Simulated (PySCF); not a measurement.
C2H5Se, SMILES CC[Se] (connectivity only; charge and spin as stated), charge -1, multiplicity 1. Atoms are numbered in the order given.

```xyz
8

C     -0.3958    -2.1093     0.0000
C      0.6762    -1.0219     0.0000
Se    -0.0672     0.8299     0.0000
H     -1.0420    -2.0112    -0.8855
H      0.0467    -3.1265     0.0000
H     -1.0420    -2.0112     0.8855
H      1.3204    -1.1402    -0.8858
H      1.3204    -1.1402     0.8858
```
Charge -1, spin multiplicity 1.

Coordinates come from a B3LYP-D3(BJ)/def2-SVPD optimisation. The multiplicity is an assumed one; other spin states were not compared. The isomer is the one that the SMILES or the coordinates give; other isomers of the formula were not compared.

Computed with PySCF with B3LYP/def2-TZVPD.

Mulliken values depend strongly on the basis, most of all with diffuse functions as here. ESP charges are fitted to the potential on shells at 1.4 to 2.0 van der Waals radii. Atomic charges (e):

```
atom    IAO  meta-Löwdin  ESP fit  Mulliken
----  -----  -----------  -------  --------
C1    -0.40        -0.32    -0.25     -0.89
C2    -0.33          ___     0.12     -0.35
Se3   -0.82          ___    -1.01     -0.86
H4     0.12          ___     0.07      0.24
H5     0.09          ___    -0.02      0.28
H6     0.12          ___     0.07      0.24
H7     0.11         0.08     0.02      0.18
H8     0.11         0.08     0.02      0.18
```

Task: Complete the blanks. (Estimate from the structure and the level; the computed values follow.)

Result: 
- C2, meta-Löwdin: -0.26
- Se3, meta-Löwdin: -0.83
- H4, meta-Löwdin: 0.09
- H5, meta-Löwdin: 0.06
- H6, meta-Löwdin: 0.09
